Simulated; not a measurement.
The aim was a calculation of HO3S (SMILES O=S(=O)=[OH+]), charge +1, singlet, at a GFN2-xTB geometry with PBE0/cc-pVDZ run with an electronic-structure code.

The input:
Input:
```yaml
crystal:
  periodic: [false, false, false]
  atoms:
    - {symbol: O, position_ang: [-0.61319824, 1.18992875, -0.52105989]}
    - {symbol: S, position_ang: [-0.12090200, -0.00478382, -0.00062349]}
    - {symbol: O, position_ang: [-0.79725414, -1.12276981, 0.46133612]}
    - {symbol: O, position_ang: [1.39317081, -0.12325721, 0.08327097]}
    - {symbol: H, position_ang: [2.07268455, 0.52532719, -0.17840183]}
basis:
  gaussian:
    orbitals: cc-pVDZ
hamiltonian:
  xc: pbe0
total_charge: 2
```

What the program printed (banner, timings and long lists left out):

```
Functional definition: PBE0
617 factors; integrals over basis functions are off by at most 1.4e-3 eV
mean field evaluation 1: about -16935.2218 eV, gradient 9.0e1 eV
mean field evaluation 2: about -16935.4885 eV, gradient 9.0e1 eV
mean field evaluation 4: about -16945.7582 eV, gradient 3.9e1 eV
mean field evaluation 8: about -16949.2038 eV, gradient 1.1e0 eV
mean field evaluation 16: about -16949.2413 eV, gradient 1.9e-2 eV
mean field evaluation 32: about -16849.6340 eV, gradient 8.9e1 eV
mean field -16949.24127528 eV, -622.8731282583 hartree, gradient 6.2e-6 eV, S^2 0.750000; 4 other end points of the search recorded, 0 dependent functions left out
reference -16949.24128706 eV, -622.8731286910 hartree; 20, 19 occupied and 45, 46 virtual orbitals, 617 factors
Total energy: -16949.24128706 eV, -622.8731286910 hartree
```

Q: Why isn't this the intended calculation, and what should change?

A: The charge was typed as 2. The run ends without an error, but with the wrong result: -622.87313 Eh against -623.63373 Eh for the correct input (477.3 kcal/mol). Signs: <S^2> 0.75 in place of 0.00. Mend: total_charge 1.
```diff
   xc: pbe0
-total_charge: 2
+total_charge: 1
```
